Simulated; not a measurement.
**Cost against result**

The pair of CH₂O (SMILES C=O, atoms 1–4) and SiH₃Cl (SMILES [SiH3]Cl, atoms 5–9), both closed shells, in one local arrangement (a lower one may exist), relaxed at PBE0-D4/def2-TZVP:

C1  (-0.268, 0.029, -2.002)
O2  (0.573, 0.413, -1.240)
H3  (-0.168, 0.176, -3.093)
H4  (-1.180, -0.488, -1.649)
Si5  (0.240, 0.005, 1.431)
Cl6  (-0.073, -0.337, 3.453)
H7  (0.326, 1.470, 1.267)
H8  (-0.942, -0.575, 0.751)
H9  (1.493, -0.693, 1.082)
(Å)

Interaction energies are counterpoise-corrected; the time is that of the whole pair.

Basis: as named in each row; cores frozen in the correlated methods. B3LYP uses VWN-RPA correlation. Extrapolation: Hartree–Fock as exp(−7.88 √X), correlation as X^−2.97.

Times are rough, for one single point on 4 threads of a shared host (Intel Xeon 6975P-C).

The estimate by CCSD(T) at an estimated basis limit (MP2 extrapolated from triple and quadruple zeta, plus CCSD(T) − MP2 in triple zeta) is -18.5 kJ/mol.

| method | basis | time (s) | interaction energy (kJ/mol) | method less estimate |
| --- | --- | --- | --- | --- |
| HF | STO-3G | under 1 | 8.9 | 27.4 |
| SPW92 | def2-SVP | under 1 | -29.7 | -11.2 |
| PBE-D4 | STO-3G | under 1 | -3.5 | 15.1 |
| PBE-D4 | def2-SVP | under 1 | -18.1 | 0.4 |
| PBE0-D4 | def2-SVP | under 1 | -18.9 | -0.4 |
| B3LYP-D4 | 6-31G | under 1 | -16.3 | 2.2 |
| revPBE-D4 | def2-TZVPPD | 1 | -16.3 | 2.3 |
| PBE-D4 | def2-TZVPPD | 1 | -18.9 | -0.4 |
| BLYP-D4 | def2-TZVPPD | 1 | -15.9 | 2.7 |
| B3LYP-D4 | def2-TZVPPD | 2 | -17.1 | 1.4 |
| CCSD(T) | def2-SVP | 2 | -9.2 | 9.3 |
| HSE06-D4 | def2-TZVPPD | 2 | -18.5 | 0.0 |
| wB97M-V | def2-SVP | 2 | -19.5 | -1.0 |
| r2SCAN-D4 | def2-TZVPPD | 2 | -19.0 | -0.5 |
| PBE0-D4 | def2-TZVPPD | 2 | -18.7 | -0.2 |
| B2PLYP | def2-TZVPPD | 4 | -12.7 | 5.8 |
| B97M-V | def2-TZVPPD | 4 | -18.9 | -0.4 |
| wB97X-V | def2-TZVPPD | 4 | -18.4 | 0.1 |
| wB97M-V | def2-TZVPPD | 4 | -19.8 | -1.3 |
| MP2 | def2-QZVPPD | 12 | -18.1 | 0.4 |
| CCSD(T) | def2-TZVPPD | 33 | -15.8 | 2.7 |

No T1 diagnostic of these runs exceeds 0.017.
